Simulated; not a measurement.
A geometry optimisation of CH7AlBN+ with PBE0-D3(BJ)/def2-SVP

The starting geometry of this gas-phase doublet was optimised with GFN2-xTB.

```xyz
11

C    -1.3607   -1.1994   -0.1742
Al    0.5601   -1.2012   -0.8314
B    -0.4921   -0.8481    1.1737
N     0.9115   -1.6681    0.9750
H    -1.7119   -2.2275   -0.3325
H    -2.1568   -0.5193   -0.4679
H    -1.1727   -1.2429    2.0675
H    -0.2233    0.3039    1.3043
H     0.8106   -2.6457    1.2564
H     1.6564   -1.3050    1.5693
H     1.4921   -0.9625   -2.0070
```

Task: Predict what it relaxes into with PBE0-D3(BJ)/def2-SVP.

Result: A new bond forms, giving a structure with H8 bridging B3 and Al2, given below by its coordinates. Distances that change by over a tenth: Al2–B3 (2.29 → 2.03 Å). Contacts that close: Al2–H8 (2.73 → 1.85 Å).

The energy falls by 0.41 eV over 13 steps:

```
step  E − E(last) (eV)
   1             0.411
   2             0.238
   4             0.180
   5             0.159
   6             0.116
   8             0.040
   9             0.013
  10             0.001
  12             0.000
  13             0.000
```

Final geometry (Å):

```xyz
11

C    -1.4092   -1.4006   -0.1068
Al    0.6241   -0.9089   -0.6092
B    -0.4533   -0.8991    1.1128
N     0.8409   -1.8151    1.0586
H    -1.6516   -2.4626   -0.2642
H    -2.1905   -0.7284   -0.4851
H    -1.1037   -0.6949    2.1180
H     0.0521    0.2352    0.7280
H     0.6652   -2.8166    1.1681
H     1.5793   -1.5575    1.7174
H     1.3600   -0.4673   -1.9044
```

Frequencies at the end are all real (lowest 269 cm⁻¹). Open shells are spin-unrestricted. Run with an electronic-structure code, 65 s on 2 threads of Arm Neoverse V1 (shared host).
